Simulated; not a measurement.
Reactions of C$_{3}$H$_{11}$NO$_{3}$Sn (`C[O][Sn]([NH2])([O]C)[O]C`).

Isolated molecules relaxed with PBE0-D4/def2-TZVP; ΔE leaves out vibrations. CCSD(T)/CBS adds triple-zeta CCSD(T) − MP2 to the extrapolated MP2 energy (def2 sets, frozen cores). This one scheme is used for every species, atoms too. For atomizations the MP2-based limit and the directly extrapolated one differ by several kJ/mol either way, and by 10 to 25 for some Ge, Se and Sn compounds, so smaller differences from it don't rank the levels. Open shells (•) are unrestricted, without spin–orbit coupling. Spin–orbit coupling would lower the free atoms: a little for C, O; strongly for Sn. Elements past krypton have def2 core potentials. Bonds to Hf, Sn are less sure, by a few kJ/mol each and by 10 to 20 or more in all where they break to atoms, as the def2 sets lack core-valence functions. One conformer a species, not always the lowest.

```json
{"reaction": "`C[O][Sn]([NH2])([O]C)[O]C` → `C[O][SnH]([NH2])[O]C` + `C=O`", "CCSD/CBS(def2) (kcal/mol)": "31.7", "CCSD(T)/CBS(def2) (kcal/mol)": "32.4"}
{"reaction": "`C[O][Sn]([NH2])([O]C)[O]C` + `O[SiH](O)O[SiH3]` → `C[O][SnH]([NH2])[O]C` + `CO[Si](O)(O)O[SiH3]`", "CCSD/CBS(def2) (kcal/mol)": "-22.8", "CCSD(T)/CBS(def2) (kcal/mol)": "-21.7"}
{"reaction": "`C[O][Sn]([NH2])([O]C)[O]C` + `COC` → `C[O][Sn]([O]C)([O]C)[O]C` + CH₃NH₂", "CCSD/CBS(def2) (kcal/mol)": "-3.0", "CCSD(T)/CBS(def2) (kcal/mol)": "-3.1"}
{"reaction": "`C[O][Sn]([NH2])([O]C)[O]C` → `C[O][Sn][O]C` + `CON`", "CCSD/CBS(def2) (kcal/mol)": "50.0", "CCSD(T)/CBS(def2) (kcal/mol)": "50.8"}
{"reaction": "`C[O][Sn]([NH2])([O]C)[O]C` + `CC(C)N` → `C[O][Sn]([NH]C(C)C)([O]C)[O]C` + NH₃", "CCSD/CBS(def2) (kcal/mol)": "-0.7", "CCSD(T)/CBS(def2) (kcal/mol)": "-1.6"}
{"reaction": "`C[O][Sn]([NH2])([O]C)[O]C` + `CC(C)[NH][Hf]([F])([Cl])[Cl]` → `C[O][Sn]([NH]C(C)C)([O]C)[O]C` + `[NH2][Hf]([F])([Cl])[Cl]`", "CCSD/CBS(def2) (kcal/mol)": "1.1", "CCSD(T)/CBS(def2) (kcal/mol)": "1.2"}
{"reaction": "`C[O][Sn]([NH2])([O]C)[O]C` + H₂O → `C[O][Sn]([OH])([O]C)[O]C` + NH₃", "CCSD/CBS(def2) (kcal/mol)": "-4.4", "CCSD(T)/CBS(def2) (kcal/mol)": "-4.4"}
{"reaction": "`C[O][Sn]([NH2])([O]C)[O]C` + H₂ → `C[O][SnH]([NH2])[O]C` + CH₃OH", "CCSD/CBS(def2) (kcal/mol)": "0.9", "CCSD(T)/CBS(def2) (kcal/mol)": "2.5"}
{"reaction": "`C[O][Sn]([NH2])([O]C)[O]C` → 3 C• + 11 H• + N• + 3 O• + Sn•", "CCSD/CBS(def2) (kcal/mol)": "1638.1", "CCSD(T)/CBS(def2) (kcal/mol)": "1666.8"}
{"reaction": "`C[O][Sn]([NH2])([O]C)[O]C` + CH₃OH → `C[O][Sn]([O]C)([O]C)[O]C` + NH₃", "CCSD/CBS(def2) (kcal/mol)": "-3.7", "CCSD(T)/CBS(def2) (kcal/mol)": "-4.1"}
```

Largest T1 diagnostic: 0.017, for `C[O][Sn][O]C`.

Wall-clock times of runs on species here (2 to 28 atoms): PBE0-D4/def2-TZVP relaxation (19 runs), 0.15 s to 2.6 min each on 2 to 11 threads, plus one NVIDIA H100 GPU for 7 of the runs; PBE0-D4/def2-TZVP vibrational analysis (13 runs), 0.15 s to 2.6 min each on 2 to 4 threads, plus one NVIDIA H100 GPU for one of the runs. They ran on various AMD EPYC, Arm Neoverse and Intel Xeon processors (where recorded). Some hosts and some GPUs were shared, and the program was a development build.
